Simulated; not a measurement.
Competing steps

Reactants: CH₅ClSi ([CH3][SiH2][Cl]) + HF (brackets give SMILES or just the links). Saddle points were found for several chosen steps; others may exist. Gas-phase electronic energies, without zero-point energy, by CCSD(T) at an estimated basis limit (MP2 extrapolated from triple and quadruple zeta, plus CCSD(T) − MP2 in triple zeta); the program, def2-TZVPP and QZVPP, frozen cores, on PBE0-D4/def2-TZVP structures. Extrapolation: Hartree–Fock as exp(−7.88 √X), correlation as X^−2.97. No counterpoise correction.

(1) Rank the steps by the energy of their saddle points, lowest first, and give each saddle's height above the lowest. (Judge from chemistry; the value comes from the calculation.)
A. four-centre ligand exchange, to CH₅FSi ([CH3][SiH2][F]) + HCl (breaks or loosens Cl–Si, F–H; forms Cl–H, F–Si)
B. four-centre ligand exchange, to SiH₂ClF ([F][SiH2][Cl]) + CH₄ (breaks or loosens C–Si, F–H; forms C–H, F–Si)

(2) Does the lowest of these saddles lead to the lowest end structure (the products still in contact)? (Judge from chemistry; the calculation decides.)

T1 diagnostic: at most 0.011.

For scale, one of the runs: CCSD(T)/def2-TZVPP, 230 basis functions, launched by `dft run in.yaml --threads 4 --pin off --events-out ev --progress --plain --max-ram 9574MiB`. Hardware: 4 CPU threads of an AMD EPYC, shared host. Wall time 2.7 min; peak host memory 3.8 GiB.

Answers

(1) By the calculation: A (0.000 eV), B (0.358 eV). Heights count from the lowest.

The lowest of these saddles lies at 1.199 eV relative to the separated reactants.

(2) By the calculation: No: the step over a higher saddle ends lower. Relative to the separated reactants, the ends lie at -0.506 (CH₅FSi ([CH3][SiH2][F]) + HCl); -1.447 (SiH₂ClF ([F][SiH2][Cl]) + CH₄) eV.
